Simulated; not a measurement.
Species: Al. Configuration: [Ne] 3s2 3p1. All-electron calculation, non-relativistic Kohn-Sham, exchange-only PBE, spin-polarised, spherical densities, point nucleus; open shells are filled with parallel spins first. Program: a radial shooting solver on a logarithmic mesh with Libxc functionals.

Normalised radial functions P(r) = r R(r), r in bohr:

| r | 3s down |
|---|---|
| 0.01095 | 0.0586 |
| 0.01414 | 0.0724 |
| 0.01827 | 0.0885 |
| 0.02379 | 0.1067 |
| 0.03073 | 0.1249 |
| 0.04001 | 0.1421 |
| 0.05168 | 0.1536 |
| 0.06729 | 0.1550 |
| 0.08693 | 0.1398 |
| 0.1123 | 0.1018 |
| 0.1462 | 0.0341 |
| 0.1889 | -0.0574 |
| 0.2459 | -0.1653 |
| 0.3177 | -0.2574 |
| 0.4104 | -0.3016 |
| 0.5344 | -0.2609 |
| 0.6903 | -0.1218 |
| 0.8988 | 0.1066 |
| 1.161 | 0.3586 |
| 1.5 | 0.5673 |
| 1.953 | 0.6695 |
| 2.523 | 0.6280 |
| 3.285 | 0.4723 |
| 4.243 | 0.2905 |
| 5.525 | 0.1383 |
| 7.137 | 0.0499 |
| 9.22 | 0.0125 |
| 12.01 | 0.0019 |

3s down: eigenvalue -6.465 eV, 2 radial nodes at r = 0.162, 0.802 bohr, <r> = 2.55 bohr, 90 % of the charge inside 3.96 bohr.

Timing: the calculation behind this took 0.14 s on one thread (processor not recorded).
